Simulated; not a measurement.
Consider the hydrogenolysis of a C–Ga bond: `O=[C](O)[GaH2]` + H₂ → `O=CO` + `[GaH3]`.

Program: an electronic-structure code. Geometries: PBE0-D4/def2-TZVP. ΔE: electronic, gas phase. CBS: MP2 limit from def2 TZ/QZ plus the TZ coupled-cluster correction, frozen cores. This one scheme is used for every species. DFT in def2-TZVPP. For Ga outer-core shells are correlated without core-valence functions, which leaves a few kJ/mol of doubt a bond. Scalar relativity is left out up to krypton. One conformer a species, not always the lowest.

```csv
level,ΔE (eV)
PBE,-0.23
CCSD(T)/def2-SVP,-0.39
SCS-MP2/def2-QZVPP,-0.27
HF/CBS(def2),-0.58
```

(1) What does CCSD(T)/CBS give? (Estimate.)

(2) What do rigid-rotor, harmonic-oscillator terms from PBE0-D4/def2-TZVP frequencies (298.15 K, 1 bar) make of the CCSD(T)/CBS value? (Best estimate.)

Largest T1 diagnostic among the species: 0.017.

Results:

(1) The program gave: -0.23 eV. The listed levels differ from it by 0.00, -0.16, -0.04, -0.35 eV.

(2) The calculation gave: ΔZPE = +0.16 eV, ΔH = -0.12 eV, ΔS = 15 J/(mol·K), ΔG = -0.16 eV.

From BLYP to BHLYP (50 % exact exchange), in def2-TZVPP and without D4, ΔE moves by −0.17 eV. The D4 term adds +0.07 eV with B3LYP and +0.04 eV with PBE0; it sums over pairs of atoms, weighted by their polarisabilities, and B3LYP, whose exchange is more repulsive, gets the larger term.

B3LYP here is the variant with VWN-RPA as its local correlation; programs differ in this.

CCSD(T)/CBS has its own doubt, a few kJ/mol and more with outer-core shells, so smaller differences from it don't rank the levels.

Wall times of runs on species here (2 to 7 atoms): CCSD(T)/def2-SVP single point (4 runs), 0.1 to 7 s each; PBE0-D4/def2-TZVP relaxation (4 runs), 0.15 s to 2 min each; MP2/def2-QZVPP single point, 29 s; PBE0-D4/def2-TZVP vibrational analysis (4 runs), 0.15 s to 2.7 min each. They ran on 2 threads of AMD EPYC or Intel Xeon Platinum 8175M (where recorded). Some hosts were shared with other jobs. The program was a development build.
